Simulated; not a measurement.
Values are calculated unless marked as measured or tabulated.
Question: These are the eigenvalues of the occupied orbitals of an atom or ion with whole-number occupations (hartree). Level of theory: Dirac Kohn-Sham, B86b exchange with PBE correlation, spin-unpolarised, spherical densities, point nucleus (a radial shooting solver on a logarithmic mesh with Libxc functionals).

| orbital | eigenvalue |
|---|---|
| 1s1/2 | -6099.638 |
| 2s1/2 | -1207.766 |
| 2p1/2 | -1168.276 |
| 2p3/2 | -874.3680 |
| 3s1/2 | -318.8331 |
| 3p1/2 | -301.2011 |
| 3p3/2 | -231.0038 |
| 3d3/2 | -205.3438 |
| 3d5/2 | -192.6017 |
| 4s1/2 | -88.65397 |
| 4p1/2 | -80.45767 |
| 4p3/2 | -60.91057 |
| 4d3/2 | -48.64586 |
| 4d5/2 | -45.32862 |
| 4f5/2 | -29.18357 |
| 4f7/2 | -28.23180 |
| 5s1/2 | -22.24306 |
| 5p1/2 | -18.76371 |
| 5p3/2 | -13.43890 |
| 5d3/2 | -8.51447 |
| 5d5/2 | -7.74409 |
| 6s1/2 | -4.32262 |
| 6p1/2 | -3.20501 |
| 6p3/2 | -2.27301 |
| 5f5/2 | -2.14475 |
| 5f7/2 | -2.00871 |
| 6d3/2 | -1.09409 |

Which element is it, and in what charge state? The configuration may be excited. Open shells, if any, fill j = l - 1/2 first.

Answer: Z = 106, seaborgium, charge +3: Sg3+ in [Rn] 5f14 6d3. The list shows which subshells hold electrons but not how many an open one holds; the 1s level, -6099.6 hartree, gives Z - s = 110.5 by -(Z - s)^2/2, which with screening and relativity narrows Z to a few neighbours, and the depths of the outer levels then fix element, charge and occupations together.

Cost: the calculation behind this took 0.32 s on one thread (processor not recorded).
